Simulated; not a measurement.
Mt I, 109 electrons, occupied as [Rn] 5f14 6d7 7s2 (a chosen configuration; the ground configuration is not known).

All-electron calculation, Dirac Kohn-Sham, PBEsol, spin-unpolarised, spherical densities, finite nucleus; open shells fill j = l - 1/2 first; Fermi nuclear charge, rms radius 6.02 fm (estimated from 0.836 A^(1/3) + 0.57 fm). Program: a radial shooting solver on a logarithmic mesh with Libxc functionals.

Energy parts (hartree):
| part | energy |
|---|---|
| total | -43940.4143 |
| kinetic | 60868.8200 |
| electron-nucleus | -119987.8249 |
| Hartree | 15833.5974 |
| exchange-correlation | -655.0069 |

Orbitals (lengths in bohr, moments of r in powers of bohr; <r^-3> diverges for s and p1/2; r(90%) holds 90 % of the orbital's charge):
orbital  occ.  eigenvalue (hartree)  r(90%)  <r^-3>  small-component weight
1s1/2       2             -6531.351  0.0196       -                1.92e-01
2s1/2       2             -1309.213  0.0684       -                4.70e-02
2p1/2       2             -1274.277  0.0579       -                4.76e-02
2p3/2       4             -932.8371  0.0751   66660                3.67e-02
3s1/2       2             -347.7783   0.167       -                1.65e-02
3p1/2       2             -330.7439   0.159       -                1.66e-02
3p3/2       4             -248.7293   0.190   17870                1.33e-02
3d3/2       4             -221.8870   0.169    3233                1.32e-02
3d5/2       6             -207.3814   0.177    2204                1.25e-02
4s1/2       2             -97.50521   0.345       -                6.37e-03
4p1/2       2             -89.23917   0.343       -                6.29e-03
4p3/2       4             -66.13775   0.402    5167                5.04e-03
4d3/2       4             -53.20151   0.399   909.6                4.81e-03
4d5/2       6             -49.36093   0.415   598.3                4.55e-03
4f5/2       6             -32.34754   0.399   161.2                4.20e-03
4f7/2       8             -31.23091   0.406   146.8                4.09e-03
5s1/2       2             -24.37762   0.675       -                2.37e-03
5p1/2       2             -20.74384   0.693       -                2.26e-03
5p3/2       4             -14.27831   0.812    1437                1.75e-03
5d3/2       4              -8.97191   0.882   225.6                1.52e-03
5d5/2       6              -8.04274   0.920   145.0                1.41e-03
6s1/2       2              -4.06508    1.42       -                6.59e-04
6p1/2       2              -2.82222    1.54       -                5.66e-04
5f5/2       6              -1.89051    1.17   27.11                9.68e-04
5f7/2       8              -1.70990    1.20   24.13                9.26e-04
6p3/2       4              -1.59382    1.91   251.9                3.76e-04
7s1/2       2              -0.29512    3.98       -                8.55e-05
6d3/2       4              -0.26052    2.93   20.81                1.84e-04
6d5/2       3              -0.18032    3.26   11.85                1.53e-04

The highest occupied level is 6d5/2 at -4.907 eV. Summed over all electrons, <r^2> = 81.86 bohr^2, which gives a Langevin (diamagnetic) susceptibility term of -64.8 x 10^-6 cm^3/mol.

Run time: the run behind this needed 0.18 s (wall time) on one thread (processor not recorded).
